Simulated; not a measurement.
Consider the substitution at a C–Al bond: `[CH3][Al]([OH])[AlH2]` + `NC1(O)C=N1` → `CNC1(O)C=N1` + `[OH][AlH][AlH2]`.

Gas-phase electronic energies from the program, PBE0-D4/def2-TZVP geometries. CCSD(T)/CBS adds triple-zeta CCSD(T) − MP2 to the extrapolated MP2 energy (def2 sets, frozen cores). Functionals use def2-TZVPP. B3LYP here is the variant with VWN-RPA as its local correlation; programs differ in this. Each species was taken in one conformer, which may not be the lowest.

CCSD(T)/CBS gives +75.3 kJ/mol.

Question: Another level gave +70.9 kJ/mol. Which?
A. CCSD/def2-TZVPP
B. HF/def2-TZVPP
C. r2SCAN/def2-TZVPP
D. B3LYP/def2-TZVPP

Answer: A. CCSD/def2-TZVPP 70.9, HF/def2-TZVPP 62.6, r2SCAN 81.6, B3LYP 75.0 kJ/mol.

Largest T1 diagnostic among the species: 0.013.

In def2-TZVPP, CCSD(T) changes the Hartree–Fock value by +9.8 kJ/mol (the triples alone add +1.5 kJ/mol) and MP2 changes it by +13.6 kJ/mol.

CCSD(T)/CBS has its own doubt, a few kJ/mol and more with outer-core shells, so smaller differences from it don't rank the levels.

Wall-clock times of runs on species here (7 to 12 atoms): PBE0-D4/def2-TZVPP single point (4 runs), 2 to 3.9 s each on 2 to 4 threads; PBE0-D4/def2-TZVP vibrational analysis (3 runs), 55 s to 2.6 min each on 2 threads. They ran on Arm Neoverse V1 or Arm Neoverse V2. The hosts were shared with other jobs. The program was a development build.
